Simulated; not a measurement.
Q: These are the eigenvalues of the occupied orbitals of an atom or ion with whole-number occupations (hartree). Calculated with a radial shooting solver on a logarithmic mesh with Libxc functionals: scalar-relativistic Kohn-Sham, LDA (Slater exchange, Perdew-Zunger correlation), spin-polarised, spherical densities, point nucleus.

1s: -5668.454
2s: -1109.352
2p: -875.7385
3s: -289.9367
3p: -226.8059
3d: -182.0915
4s: -78.70296
4p: -58.22597
4d: -41.19609
4f: -24.29622
5s: -18.66960
5p: -12.02708
5d: -6.10143
6s: -2.91937
6p: -1.39833
5f: -0.73186
7s: -0.43293

Which element is it, and in what charge state? The configuration may be excited. Open shells, if any, are filled with parallel spins first.

A: Z = 103, lawrencium, charge +1: Lr+ in [Rn] 5f14 7s2. The list shows which subshells hold electrons but not how many an open one holds; the 1s level, -5668.5 hartree, gives Z - s = 106.5 by -(Z - s)^2/2, which with screening and relativity narrows Z to a few neighbours, and the depths of the outer levels then fix element, charge and occupations together.

Timing: the calculation behind this took 0.5 s on one thread of Arm Neoverse N1. The host was shared with other jobs, which can slow a run.
